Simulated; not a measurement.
`B[CH2][AlH2]` + `CB(N)F` → `CB(F)[NH][AlH2]` + `BC` at 298.15 K and 1 bar (ligand exchange at the Al–C bond).

Computed with an electronic-structure code on PBE0-D4/def2-TZVP structures; ΔE is electronic, products minus reactants. CBS: MP2 limit from def2 TZ/QZ plus the TZ coupled-cluster correction, frozen cores. This one scheme is used for every species. One conformer a species, not always the lowest. Close contacts that the SMILES don't draw, and that count in the energies: Al···F 2.01 Å in `CB(F)[NH][AlH2]`.

```json
{"species": "`B[CH2][AlH2]`", "CCSD(T)/CBS energy (Eh)": "-308.44554", "H − E (kJ/mol)": "175.3", "S (J/(mol·K))": "309.0"}
{"species": "`CB(N)F`", "CCSD(T)/CBS energy (Eh)": "-220.47660", "H − E (kJ/mol)": "202.3", "S (J/(mol·K))": "296.3"}
{"species": "`CB(F)[NH][AlH2]`", "CCSD(T)/CBS energy (Eh)": "-463.11231", "H − E (kJ/mol)": "216.2", "S (J/(mol·K))": "336.7"}
{"species": "`BC`", "CCSD(T)/CBS energy (Eh)": "-65.83255", "H − E (kJ/mol)": "158.6", "S (J/(mol·K))": "247.5"}
```

H − E and S are ideal-gas, rigid-rotor, harmonic terms from PBE0-D4/def2-TZVP, for one conformer and one mirror image of each species. 1 Eh = 2625.50 kJ/mol, R = 8.31446 J/(mol·K).

Problem. By hand: ΔE, ΔH, ΔS and ΔG.

Solution. ΔE = (-463.11231) + (-65.83255) − (-308.44554) − (-220.47660) = -0.02272 Eh = -59.7 kJ/mol. Δ(H − E) = 216.2 + 158.6 − 175.3 − 202.3 = -2.8, so ΔH = -62.5 kJ/mol. ΔS = 336.7 + 247.5 − 309.0 − 296.3 = -21.1 J/(mol·K). ΔG = -62.5 − 298.15 × (-21.1)/1000 = -56.2 kJ/mol.

Problem. By hand: the equilibrium constant, and the temperature at which ΔG would vanish if ΔH and ΔS stayed fixed.

Solution. log₁₀ K = −ΔG/(RT ln 10) = 9.8. ΔG = 0 at ΔH/ΔS = 2962 K, far beyond where these terms or the molecules hold.

ΔH outweighs TΔS. A doubt of 5 kJ/mol in ΔE shifts log₁₀ K by 0.9 here. Other conformers and mirror images would add mixing entropy, several J/(mol·K) or more a flexible species. Modes under 60 cm⁻¹, often nearly free rotors, make the harmonic entropy too high. These are equilibria of isolated gas molecules and say nothing of rates. Largest T1 diagnostic: 0.012 (customary marks: 0.02 for closed shells, 0.045 for open ones).

Wall-clock times of runs on species here (7 to 11 atoms): PBE0-D4/def2-TZVP relaxation (4 runs), 12 to 34 s each; PBE0-D4/def2-TZVP vibrational analysis (4 runs), 38 s to 1.7 min each. They ran on 2 to 4 threads of AMD EPYC 7R13 or Arm Neoverse V2 (where recorded). Some hosts were shared, so the times are rough. The program was a development build.
